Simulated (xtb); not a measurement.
xtb input (GFN2-xTB):

```bash
xtb mol.xyz --gfn 2 --ohess tight --chrg -1 --uhf 0
```
mol.xyz:
```
13

Si     2.02730021    -0.23684891    -0.04508661
C      0.19245411    -0.00175878     0.01459877
C     -0.65612212    -0.88030197     0.54000281
C     -2.03027427    -0.40342967     0.29859824
C     -1.91137182     0.97766205    -0.38279082
C     -0.55346700     1.09055704    -0.53293144
H      2.65003119    -0.18866813    -1.40218728
H      2.72247405     0.88488236     0.72143362
H      2.45342704    -1.46845352     0.63475371
H     -0.43655217    -1.88003959     1.01134974
H     -2.61673415    -0.27935317     1.27499149
H     -2.71423242    -1.05684124    -0.31467946
H     -0.12457845     1.99949722    -1.01465412
```

Output:

```
           -------------------------------------------------
          |                Calculation Setup                |
           -------------------------------------------------

           -------------------------------------------------
          |                 G F N 2 - x T B                 |
           -------------------------------------------------

        Reference                      10.1021/acs.jctc.8b01176
      * Hamiltonian:
        H0-scaling (s, p, d)           1.850000    2.230000    2.230000
        zeta-weighting                 0.500000
      * Dispersion:
        s8                             2.700000
        a1                             0.520000
        a2                             5.000000
        s9                             5.000000
      * Repulsion:
        kExp                           1.500000    1.000000
        rExp                           1.000000
      * Coulomb:
        alpha                          2.000000
        third order                    shell-resolved
        anisotropic                    true
        a3                             3.000000
        a5                             4.000000
        cn-shift                       1.200000
        cn-exp                         4.000000
        max-rad                        5.000000

          ...................................................
          :                      SETUP                      :
          :.................................................:
          :  # basis functions                  37          :
          :  # atomic orbitals                  36          :
          :  # shells                           20          :
          :  # electrons                        32          :
          :  max. iterations                   250          :
          :  Hamiltonian                  GFN2-xTB          :
          :  restarted?                      false          :
          :  GBSA solvation                  false          :
          :  PC potential                    false          :
          :  electronic temp.          300.0000000     K    :
          :  accuracy                    1.0000000          :
          :  -> integral cutoff          0.2500000E+02      :
          :  -> integral neglect         0.1000000E-07      :
          :  -> SCF convergence          0.1000000E-05 Eh   :
          :  -> wf. convergence          0.1000000E-03 e    :
          :  Broyden damping             0.4000000          :
          :  net charge                         -1          :
          :  unpaired electrons                  0          :
          ...................................................

 iter      E             dE          RMSdq      gap      omega  full diag
   1    -16.1377071 -0.161377E+02  0.525E+00    2.70       0.0  T
   2    -16.0864130  0.512941E-01  0.439E+00    0.15       1.0  T
   3    -16.2431417 -0.156729E+00  0.243E+00    2.51       1.0  T
   4    -16.2860985 -0.429568E-01  0.112E+00    1.67       1.0  T
   5    -16.2882151 -0.211660E-02  0.639E-01    1.62       1.0  T
   6    -16.2889267 -0.711644E-03  0.375E-01    1.49       1.0  T
[...]

 * 4 distinct bonds (by element types)

   Z      Z             #   av. dist./Å        max./Å        min./Å
   1 H    6 C           4     1.0933049     1.0991985     1.0848679
   6 C    6 C           2     1.3575179     1.3602833     1.3547525
   1 H   14 Si          3     1.4821768     1.4823879     1.4820532
   6 C   14 Si          1     1.8508814     1.8508814     1.8508814

           -------------------------------------------------
          |               Frequency Printout                |
           -------------------------------------------------
 projected vibrational frequencies (cm⁻¹)
eigval :       -0.00    -0.00    -0.00     0.00     0.00     0.00
eigval :       55.52   160.60   191.35   294.19   459.12   487.18
eigval :      494.87   589.27   678.07   740.28   748.86   814.88
eigval :      835.27   842.35   853.13   878.53   923.41   996.50
eigval :     1054.20  1080.90  1190.14  1193.57  1220.80  1393.41
eigval :     1442.77  1565.69  2040.71  2055.52  2090.63  2850.70
eigval :     2883.56  2931.10  2973.56
 reduced masses (amu)
   1: 12.53   2: 15.50   3: 19.62   4: 18.16   5: 13.02   6: 11.77   7:  1.76   8:  9.73
   9: 11.10  10:  6.28  11: 18.06  12:  7.02  13:  6.21  14:  8.61  15:  2.15  16:  6.84
  17: 11.30  18:  3.28  19:  2.36  20:  4.34  21:  1.83  22: 11.83  23:  9.52  24:  5.66
  25:  2.28  26: 10.36  27:  5.59  28:  5.19  29:  6.24  30: 11.02  31:  2.56  32: 11.36
  33:  2.02  34:  2.02  35:  1.39  36:  1.97  37:  1.47  38:  1.80  39:  1.82
 IR intensities (km·mol⁻¹)
   1:  4.18   2:  6.11   3:  6.36   4:  6.65   5:  6.43   6:  9.38   7:  1.07   8:  0.31
Molecule has the following symmetry elements: (sigma)
It seems to be the Cs point group
   9:  1.40  10: 21.98  11:  7.35  12: 33.18  13: 68.81  14: 47.76  15:  2.39  16:  3.28
  17: 23.70  18:475.14  19:282.71  20:  0.13  21:169.26  22:116.48  23: 12.23  24:  1.84
  25:  1.55  26:  1.82  27:  0.25  28:  0.88  29: 18.11  30:  5.98  31:  0.44  32: 84.28
  33:674.70  34:629.52  35:274.37  36:139.20  37:230.26  38:321.25  39:139.22
 Raman intensities (Ä⁴*amu⁻¹)
   1:  0.00   2:  0.00   3:  0.00   4:  0.00   5:  0.00   6:  0.00   7:  0.00   8:  0.00
   9:  0.00  10:  0.00  11:  0.00  12:  0.00  13:  0.00  14:  0.00  15:  0.00  16:  0.00
  17:  0.00  18:  0.00  19:  0.00  20:  0.00  21:  0.00  22:  0.00  23:  0.00  24:  0.00
  25:  0.00  26:  0.00  27:  0.00  28:  0.00  29:  0.00  30:  0.00  31:  0.00  32:  0.00
  33:  0.00  34:  0.00  35:  0.00  36:  0.00  37:  0.00  38:  0.00  39:  0.00
 output can be read by thermo (or use thermo option).
 writing <g98.out> molden fake output.
 recommended (thermochemical) frequency scaling factor: 1.0
           -------------------------------------------------
          |             Thermodynamic Functions             |
           -------------------------------------------------

cs  symmetry found (for desy threshold:  0.10E+00) used in thermo

          ...................................................
          :                      SETUP                      :
          :.................................................:
          :  # frequencies                          33      :
          :  # imaginary freq.                       0      :
          :  linear?                             false      :
          :  only rotor calc.                    false      :
          :  symmetry                               cs      :
          :  rotational number                       1      :
          :  scaling factor                  1.0000000      :
          :  rotor cutoff                   50.0000000 cm⁻¹ :
          :  imag. cutoff                  -20.0000000 cm⁻¹ :
          :.................................................:

    mode    ω/cm⁻¹     T·S(HO)/kcal·mol⁻¹    T·S(FR)/kcal·mol⁻¹   T·S(vib)
   ------------------------------------------------------------------------
       1     55.52    -1.37461 ( 60.32%)    -1.02512 ( 39.68%)    -1.23593
       2    160.60    -0.75812 ( 99.07%)    -0.71073 (  0.93%)    -0.75768
       3    191.35    -0.66031 ( 99.54%)    -0.65885 (  0.46%)    -0.66031
       4    294.19    -0.43224 ( 99.92%)    -0.53147 (  0.08%)    -0.43232
   ------------------------------------------------------------------------

   temp. (K)  partition function   enthalpy   heat capacity  entropy
                                   cal/mol     cal/K/mol   cal/K/mol   J/K/mol
 298.15  VIB   31.3                 2631.483     19.571     15.205
         ROT  0.178E+06              888.752      2.981     27.010
         INT  0.559E+07             3520.236     22.551     42.215
         TR   0.899E+27             1481.254      4.968     39.553
         TOT                        5001.4897    27.5196    81.7684   342.1190

       T/K    H(0)-H(T)+PV         H(T)/Eh          T*S/Eh         G(T)/Eh
   ------------------------------------------------------------------------
    298.15    0.797038E-02    0.968431E-01    0.388508E-01    0.579923E-01
   ------------------------------------------------------------------------

         :::::::::::::::::::::::::::::::::::::::::::::::::::::
         ::                  THERMODYNAMIC                  ::
         :::::::::::::::::::::::::::::::::::::::::::::::::::::
         :: total free energy         -16.005583235683 Eh   ::
         ::.................................................::
         :: total energy              -16.063575576548 Eh   ::
         :: zero point energy           0.088872761689 Eh   ::
         :: G(RRHO) w/o ZPVE           -0.030880420824 Eh   ::
         :: G(RRHO) contrib.            0.057992340865 Eh   ::
         :::::::::::::::::::::::::::::::::::::::::::::::::::::

optimized geometry written to: xtbopt.xyz

           -------------------------------------------------
Note: The following floating-point exceptions are signalling: IEEE_UNDERFLOW_FLAG IEEE_DENORMAL
normal termination of xtb
          | TOTAL ENERGY              -16.063575576548 Eh   |
          | TOTAL ENTHALPY            -15.966732433611 Eh   |
          | TOTAL FREE ENERGY         -16.005583235683 Eh   |
          | GRADIENT NORM               0.000134379302 Eh/α |
          | HOMO-LUMO GAP               1.484763642573 eV   |
           -------------------------------------------------

------------------------------------------------------------------------
------------------------------------------------------------------------
 total:
 SCF:
 ANC optimizer:
 analytical hessian:
```
